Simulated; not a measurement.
PBE against PBE0 for Nb(O)Cl3. Each level is taken at its own relaxed geometries (where no basis is named, def2-TZVP with def2 ECPs; DFT functionals carry a dispersion term only where D3 is named).

The structure compared is the lowest at PBE0 among those that both levels reach and that pass the checks made (modes over 15 cm⁻¹, clear bonding, no singlet with degenerate open orbitals and, where defined, T1 under 0.022 for singlets or 0.03 for open shells and <S²> within 0.1 of the pure value). Its geometry at PBE0:

```xyz
5

Nb     0.0649    -0.0286    -0.0330
O      1.4560    -0.6360    -0.7422
Cl     0.6651     0.9625     1.9239
Cl    -0.8404     1.4778    -1.4759
Cl    -1.3455    -1.7757     0.3273
```
Charge 0, spin multiplicity 1.

```json
[
 {"quantity": "mean Cl–Nb bond of the singlet (Å)", "PBE": "2.288", "r2SCAN": "2.280", "B3LYP (VWN5)": "2.293", "PBE0": "2.274", "PBE − PBE0": "+0.014"},
 {"quantity": "mean O–Nb bond of the singlet (Å)", "PBE": "1.701", "r2SCAN": "1.690", "B3LYP (VWN5)": "1.689", "PBE0": "1.675", "PBE − PBE0": "+0.026"},
 {"quantity": "highest mode of the singlet (cm⁻¹)", "PBE": "1000", "r2SCAN": "1034", "B3LYP (VWN5)": "1036", "PBE0": "1064", "PBE − PBE0": "-65"},
 {"quantity": "harmonic zero-point energy of the singlet (kcal/mol)", "PBE": "4.33", "r2SCAN": "4.46", "B3LYP (VWN5)": "4.43", "PBE0": "4.53", "PBE − PBE0": "-0.20"}
]
```

Singlets are unrestricted at PBE, r2SCAN, B3LYP (VWN5), PBE0. Only some starts were tried; other isomers or loose complexes may lie lower. Multiplicity 3 is left out (borderline bonding at PBE). Multiplicity 5 is left out (unconverged or unlike at the two levels, or too high above the lowest end found). Modes are matched by rank, not by symmetry. 

PBE0 is itself an approximate functional, so these are differences between two approximations. Differences are taken before rounding.
Like structures have the same bonds, angles within 12° and torsions within 30°; open shells and d-metal species must also agree within 0.045 Å and 12 % in the top mode, and such a diatomic may not be both longer by over 0.015 Å and stiffer by over 3 % at one level, to screen out the grossest mismatches of electronic state.
Spin–orbit coupling is left out, which matters for heavy atoms.
Bonds are judged by distance (1.2 times the sum of covalent radii, 1.32 for bridging hydrogen, 1.5 where pieces are held stiffly; atoms across a flat four-ring of two O, N, S or halogen bridges, and doubly bridged s-block atoms, are not joined).
